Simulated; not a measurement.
Values are calculated unless marked as measured or tabulated.
Ni IV, configuration [Ar] 3d7.

Level of theory: Dirac Kohn-Sham, BLYP, spin-unpolarised, spherical densities, finite nucleus; open shells fill j = l - 1/2 first; Fermi nuclear charge, rms radius 3.7757 fm (a radial shooting solver on a logarithmic mesh with Libxc functionals).

Energy parts (eV):
| part | energy |
|---|---|
| total | -41322.383 |
| kinetic | 41995.174 |
| electron-nucleus | -98284.450 |
| Hartree | 16669.309 |
| exchange-correlation | -1702.415 |

Orbitals (lengths in bohr, moments of r in powers of bohr):
orbital	occ.	eigenvalue (eV)	<r^2>	<1/r>	<r>
1s1/2	2	-8252.959	0.003935	28.09	0.05409
2s1/2	2	-1022.038	0.07077	6.097	0.2448
2p1/2	2	-896.8635	0.05583	6.050	0.2131
2p3/2	4	-879.3643	0.05740	5.925	0.2163
3s1/2	2	-150.2960	0.6240	1.936	0.7354
3p1/2	2	-112.0392	0.6852	1.811	0.7629
3p3/2	4	-109.7799	0.7023	1.781	0.7725
3d3/2	4	-47.1777	1.021	1.460	0.8960
3d5/2	3	-46.9064	1.030	1.453	0.9003

The highest occupied level is 3d5/2 at -46.906 eV. The density falls to 0.001 e/bohr^3 at r = 2.69 bohr. Summed over all electrons, <r^2> = 13.09 bohr^2, which gives a Langevin (diamagnetic) susceptibility term of -10.4 x 10^-6 cm^3/mol. The electron density at the nucleus is 1.961e+04 e/bohr^3.

Time and hardware: the calculation behind this took 0.12 s of wall time on one thread (processor not recorded).
